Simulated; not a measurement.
Reactions of C$_{2}$H$_{7}$AlO (`CC[O][AlH2]`).

Calculated with an electronic-structure code (gas phase, PBE0-D4/def2-TZVP geometries, no zero-point term in ΔE). CBS: MP2 limit from def2 TZ/QZ plus the TZ coupled-cluster correction, frozen cores. This one scheme is used for every species. Double bonds are as drawn, so ΔE can hold a change between cis and trans. Elements past krypton have def2 core potentials. For I, Se outer-core shells are correlated without core-valence functions, which leaves a few kJ/mol of doubt a bond. Scalar relativity is left out up to krypton. One conformer a species, not always the lowest.

**Question.** Order these by ΔE at CCSD(T)/CBS, lowest first. (An estimate is asked.)
A. `CC[O][AlH2]` + H–F → `[F][AlH2]` + ethanol
B. `CC[O][AlH2]` + `C=C[Si](O)(O)O` → `C=[CH][AlH2]` + `CCO[Si](O)(O)O`
C. `CC[O][AlH2]` + H₂Se → `[AlH2][SeH]` + ethanol
D. `CC[O][AlH2]` + `O=C/C=C\O` → `O/C=[CH]\[AlH2]` + `CCOC=O`
E. `CC[O][AlH2]` + `CCBCC` → `CC[BH][AlH2]` + diethyl ether
F. `CC[O][AlH2]` + `B[SiH2]O` → `B[SiH2]OCC` + `[OH][AlH2]`
G. `CC[O][AlH2]` + HI → `[AlH2][I]` + ethanol

**Answer.** A (-0.50 eV), G (-0.22 eV), F (-0.07 eV), C (+0.10 eV), B (+0.18 eV), D (+1.14 eV), E (+2.52 eV).

Largest T1 diagnostic: 0.018, for `O=C/C=C\O`.

Wall times of runs on species here: PBE0-D4/def2-TZVP vibrational analysis (18 runs), 1.2 s to 6.5 min each. They ran on 2 to 4 threads of various AMD EPYC, Arm Neoverse and Intel Xeon processors (where recorded). Some shared hosts; development build.
